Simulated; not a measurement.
C₃H₆BFO. Charge 0, multiplicity 1. The bonds changed during the relaxation, so this is another structure than the one it started from. The geometry is a stationary point of PBE0-D4/def2-TZVP. It is one conformer, not always the lowest.

```xyz
12

B     1.689    0.405   -0.376
C     0.304    0.142    0.292
O     0.497    1.538   -0.301
C    -0.804   -0.539   -0.374
C    -1.781   -1.174    0.254
F    -1.877   -1.200    1.589
H     1.856    0.079   -1.514
H     2.614    0.709    0.322
H     0.197    0.218    1.370
H     0.674    2.152    0.420
H    -0.800   -0.588   -1.457
H    -2.569   -1.741   -0.225
```

Question: What is the dipole moment at r2SCAN/def2-TZVPP? (An estimate is asked.)

Answer: Computed: 1.92 D, with components (-1.50, 1.02, 0.61) D in this frame, pointing from negative to positive charge.

Question: And with PBE, B3LYP, ωB97M-V? (Estimate.)

Answer: Computed: PBE 1.97 D, B3LYP 1.82 D, ωB97M-V 1.86 D.

Question: Give the Mulliken charges with r2SCAN, B3LYP, ωB97M-V in def2-TZVPP. (Best estimate.)

Answer: The calculation gave: 
```csv
atom,r2SCAN,B3LYP,ωB97M-V
B1,-0.11,-0.14,-0.24
C2,0.10,0.05,0.00
O3,-0.19,-0.21,-0.17
C4,-0.18,-0.16,-0.14
C5,0.12,0.10,0.10
F6,-0.20,-0.21,-0.20
H7,-0.03,-0.01,0.04
H8,-0.02,0.00,0.05
H9,0.09,0.12,0.13
H10,0.22,0.21,0.20
H11,0.09,0.12,0.12
H12,0.10,0.11,0.11
```

B3LYP here is the variant with VWN-RPA as its local correlation; programs differ in this.

Wall-clock times of runs on this molecule (12 atoms): PBE0-D4/def2-TZVPP single point, 2.4 s; B97M-V/def2-TZVPP single point, 8 s; wB97M-V/def2-TZVPP single point, 10 s; PBE0-D4/def2-TZVP relaxation, 41 s; PBE0-D4/def2-TZVP vibrational analysis, 2.4 min. They ran on 4 threads of Arm Neoverse V2. The hosts were shared, and the program was a development build.
